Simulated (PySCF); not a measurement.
CdI (SMILES [Cd+][I]), charge +1, singlet, at a GFN2-xTB geometry (such geometries of metal compounds can be far from the true shape) (core potentials on Cd, I); M06/def2-SV(P) run with PySCF.

This input is right and runs as meant.

PySCF was given this input:
```python
from pyscf import gto, scf, dft

mol = gto.Mole()
mol.atom = '''
    Cd   -0.000000   -0.000000   -1.341360
    I     0.000000    0.000000    1.214817
'''
mol.basis = 'def2-sv(p)'
mol.ecp = {'Cd': 'def2-sv(p)', 'I': 'def2-sv(p)'}
mol.charge = 1
mol.spin = 0
mol.verbose = 4
mol.build()

mf = dft.RKS(mol)
mf.xc = 'm06'
mf.kernel()
```

It converges to -465.25999 Eh.

Edit:
```diff
 mf = dft.RKS(mol)
-mf.xc = 'm06'
+mf0 = mf
+mf = mf0.density_fit(auxbasis='def2-universal-jkfit')
+mf0.xc = 'm06'
 mf.kernel()
```

Task: What does the program do after this edit?

Result: xc was set on the first object after density_fit() had made a second one. The run ends without an error, but with the wrong result: -464.45099 Eh against -465.25999 Eh for the correct input (507.7 kcal/mol). Signs: functional in use LDA,VWN in place of m06.

Edit:
```diff
 mf = dft.RKS(mol)
-mf.xc = 'm06'
+mf.functional = 'm06'
 mf.kernel()
```

Task: What does the program do after this edit?

Result: The functional was set on a name that is no attribute, so the default LDA ran. The run ends without an error, but with the wrong result: -464.45089 Eh against -465.25999 Eh for the correct input (507.7 kcal/mol). Signs: functional in use LDA,VWN in place of m06.

Edit:
```diff
 '''
-mol.basis = 'def2-sv(p)'
-mol.ecp = {'Cd': 'def2-sv(p)', 'I': 'def2-sv(p)'}
+mol.basis = 'def2-sv(pp)'
+mol.ecp = {'Cd': 'def2-sv(pp)', 'I': 'def2-sv(pp)'}
 mol.charge = 1
```

Task: What does the program do after this edit?

Result: The basis name is misspelt as def2-sv(pp). The program stops before any SCF cycle: `pyscf.lib.exceptions.BasisNotFoundError: def2-sv(pp)`.

Edit:
```diff
 mol.charge = 1
-mol.spin = 0
+mol.spin = 2
 mol.build()
-mf = dft.RKS(mol)
+mf = dft.UKS(mol)
 mf.xc = 'm06'
```

Task: Predict the outcome of the edited job.

Result: The spin was typed as 2, another state of the same parity. The run ends without an error, but with the wrong result: -465.20844 Eh against -465.25999 Eh for the correct input (32.35 kcal/mol). Signs: electrons (alpha, beta) 23, 21 in place of 22, 22; <S^2> 2.00 in place of 0.00.
